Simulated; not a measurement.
All-electron atom: Cs3+ in [Kr] 4d10 5s2 5p3.75 6s0.25 (fractional occupations, a model configuration). All-electron calculation, scalar-relativistic Kohn-Sham, LDA (Slater exchange, Perdew-Wang correlation), spin-polarised, spherical densities, finite nucleus; open shells are filled with parallel spins first (spin-orbit coupling, left out, can overturn this in heavy ions); Fermi nuclear charge, rms radius 4.8041 fm. Program: a radial shooting solver on a logarithmic mesh with Libxc functionals.

X-ray form factor f0, the Fourier transform of the density (f0(0) = 52):

sin(theta)/lambda (1/angstrom),f0 (electrons)
0.05,51.288
0.1,49.366
0.15,46.705
0.2,43.758
0.25,40.831
0.3,38.088
0.4,33.316
0.5,29.359
0.6,26.033
0.8,21.063
1,17.888
1.25,15.147
1.5,12.801
2,8.855

Timing: the run behind this took 0.27 s of wall time on one thread (processor not recorded).
